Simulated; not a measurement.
The numbers below are computed, except where a source is named.
Code: a radial shooting solver on a logarithmic mesh with Libxc functionals. Model: scalar-relativistic Kohn-Sham, LDA (Slater exchange, Perdew-Wang correlation), spin-polarised, spherical densities, finite nucleus; open shells are filled with parallel spins first (spin-orbit coupling, left out, can overturn this in heavy ions); Fermi nuclear charge, rms radius of each element as measured or else 0.836 A^(1/3) + 0.57 fm. Each species is in its NIST ground configuration. Rank Fm3+, Cm3+, Np3+, Pu3+, Es3+, U3+, Pa3+, Bk3+, Ac3+, Lr3+, Cf3+, Md3+, Th3+, Am3+, No3+ by Delta-SCF ionisation energy (eV), largest first.

Answer. Ac3+ 46.878, Lr3+ 46.425, No3+ 45.096, Md3+ 43.719, Fm3+ 42.293, Es3+ 40.810, Cm3+ 40.054, Cf3+ 39.265, Am3+ 38.530, Bk3+ 37.651, Pu3+ 36.941, Np3+ 35.277, U3+ 33.526, Pa3+ 31.668, Th3+ 29.676.

Timing: 30 timed runs behind this took 0.36 to 0.44 s of wall time each (median 0.42 s), on one thread (processor not recorded).
